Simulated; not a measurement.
The actinium ion Ac19+, 70 electrons, occupied as [Xe] 4f14 5d2.

Calculated with a radial shooting solver on a logarithmic mesh with Libxc functionals: Dirac Kohn-Sham, LB94 model potential, spin-unpolarised, spherical densities, finite nucleus; open shells fill j = l - 1/2 first; Fermi nuclear charge, rms radius 5.6697 fm.

Energy parts (hartree):
| part | energy |
|---|---|
| kinetic | 30952.4983 |
| electron-nucleus | -64760.4328 |
| Hartree | 8594.5283 |
(The LB94 potential has no energy functional, so no total or exchange-correlation energy is given.)

Orbitals (lengths in bohr, moments of r in powers of bohr; r(90%) holds 90 % of the orbital's charge):
\begin{tabular}{lrrrrrr}
orbital & occ. & eigenvalue (hartree) & <r^4> & <r^2> & r(90%) & <1/r> \\ \hline
1s1/2 & 2 & -3950.761 & 2.324e-07 & 0.0002867 & 0.0264 & 115.7 \\
2s1/2 & 2 & -741.9301 & 0.00003199 & 0.004242 & 0.0937 & 29.07 \\
2p1/2 & 2 & -716.3561 & 0.00001840 & 0.002936 & 0.0813 & 29.08 \\
2p3/2 & 4 & -596.0424 & 0.00003307 & 0.004103 & 0.0943 & 21.97 \\
3s1/2 & 2 & -196.5248 & 0.001138 & 0.02740 & 0.228 & 10.61 \\
3p1/2 & 2 & -184.6584 & 0.0009684 & 0.02466 & 0.219 & 10.54 \\
3p3/2 & 4 & -157.1825 & 0.001483 & 0.03079 & 0.244 & 8.668 \\
3d3/2 & 4 & -137.7984 & 0.0009465 & 0.02320 & 0.219 & 8.577 \\
3d5/2 & 6 & -132.1147 & 0.001071 & 0.02484 & 0.225 & 8.186 \\
4s1/2 & 2 & -59.86294 & 0.02355 & 0.1282 & 0.483 & 4.540 \\
4p1/2 & 2 & -54.53839 & 0.02407 & 0.1281 & 0.486 & 4.442 \\
4p3/2 & 4 & -47.49548 & 0.03547 & 0.1561 & 0.535 & 3.793 \\
4d3/2 & 4 & -38.82638 & 0.03763 & 0.1564 & 0.546 & 3.621 \\
4d5/2 & 6 & -37.50928 & 0.04191 & 0.1653 & 0.561 & 3.484 \\
4f5/2 & 6 & -26.15217 & 0.04526 & 0.1598 & 0.573 & 3.224 \\
4f7/2 & 8 & -25.81274 & 0.04762 & 0.1642 & 0.581 & 3.173 \\
5s1/2 & 2 & -23.68432 & 0.3773 & 0.5236 & 0.962 & 2.089 \\
5p1/2 & 2 & -21.57119 & 0.4364 & 0.5602 & 1.000 & 1.999 \\
5p3/2 & 4 & -19.71372 & 0.6067 & 0.6631 & 1.08 & 1.773 \\
5d3/2 & 2 & -16.43979 & 0.8351 & 0.7707 & 1.18 & 1.615 \\
5d5/2 & 0 & -16.11951 & 0.9057 & 0.8038 & 1.20 & 1.572 \\
\end{tabular}

The highest occupied level is 5d3/2 at -447.35 eV. The electron density at the nucleus is 4.85e+06 e/bohr^3.

The run behind this took 0.16 s of wall time on one thread (processor not recorded).
